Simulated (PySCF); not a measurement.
A geometry optimisation on `OCP1C[C@@H]([SiH3])[C@@H]1[SiH3]`.

Method: PBE0-D3(BJ)/def2-SVP geometry optimisation, gas phase (PySCF 2.14.0). Start geometry: GFN2-xTB. The input is one job of a driver script: a line of settings, then coordinates in Å.

Command:
```bash
OMP_NUM_THREADS=1 python probes_run.py task.json out
```

Input:
```
{"job": {"xc": "PBE0", "basis": "def2-SVP", "d3": "d3bj", "grid": 1, "shake": 0.01, "kind": "geom"}, "charge": 0, "multiplicity": 1}
O      2.369350    -0.900360     1.817340
C      1.558600    -1.513170     0.830170
P      1.439460    -0.444440    -0.724280
C     -0.134470    -1.080900    -1.390360
C     -0.976350     0.072180    -0.783310
Si    -2.386450    -0.417060     0.397800
C      0.215170     0.812970    -0.091280
Si     0.514480     2.601650    -0.683340
H      3.238870    -0.746570     1.487580
H      0.571220    -1.651190     1.283390
H      1.966960    -2.497280     0.573530
H     -0.417010    -2.076200    -1.009220
H     -0.221360    -1.099850    -2.486820
H     -1.413130     0.699360    -1.565640
H     -3.389200    -1.181400    -0.360080
H     -2.958650     0.805660     0.986450
H     -1.852040    -1.266910     1.464100
H      0.157520     0.789270     1.006330
H      1.677730     3.128800    -0.003430
H     -0.716390     3.393830    -0.348720
H      0.684540     2.593890    -2.138810
```

Question: Estimate the output.

Answer: 
```
step   0  E = -1154.66977286  max force = 0.030807
step   1  E = -1154.67586494  max force = 0.012007
step   2  E = -1154.67620843  max force = 0.001454
step   3  E = -1154.67626947  max force = 0.001110
step   4  E = -1154.67629702  max force = 0.000974
step   5  E = -1154.67632134  max force = 0.000566
step   6  E = -1154.67633177  max force = 0.000400
optimisation converged
```

Energies in Eh; «max force» is the largest Cartesian gradient component in Eh/bohr.

Question: Give the first gradient maximum in eV/Å.

Answer: With 1 Eh/bohr = 51.422 eV/Å, 1.584 eV/Å.

Main results: final energy -1154.67633 Eh after 6 steps; dipole 1.41 D.

Question: Give the final coordinates.

Answer: 0.049 Å rms from the input after alignment:
```
atom  x, y, z in Å
O1     2.3324   -0.7467    1.8602
C2     1.6096   -1.4401    0.8836
P3     1.4629   -0.4302   -0.6862
C4    -0.1358   -1.1477   -1.3676
C5    -0.9696    0.0262   -0.7882
Si6   -2.3779   -0.4600    0.3721
C7     0.1817    0.8222   -0.0981
Si8    0.4524    2.5773   -0.7168
H9     3.2160   -0.5719    1.5149
H10    0.6102   -1.6397    1.3020
H11    2.0584   -2.4204    0.6210
H12   -0.3719   -2.1462   -0.9630
H13   -0.1579   -1.2225   -2.4641
H14   -1.4313    0.6096   -1.6052
H15   -3.4208   -1.2439   -0.3609
H16   -3.0005    0.7631    0.9656
H17   -1.8399   -1.3084    1.4817
H18    0.1501    0.8381    1.0060
H19    1.6760    3.1684   -0.0938
H20   -0.7290    3.4384   -0.3920
H21    0.6194    2.5593   -2.2042
```

Question: How long does this job take on one thread of an AMD EPYC 9R14, no GPU (shared host)? And the peak memory of the process?

Answer: About 1.7 min, with 0.86 GiB resident at the peak, the Python interpreter and its libraries included.
Labels such as C1 count atoms from 1, the log's own numbers from 0.
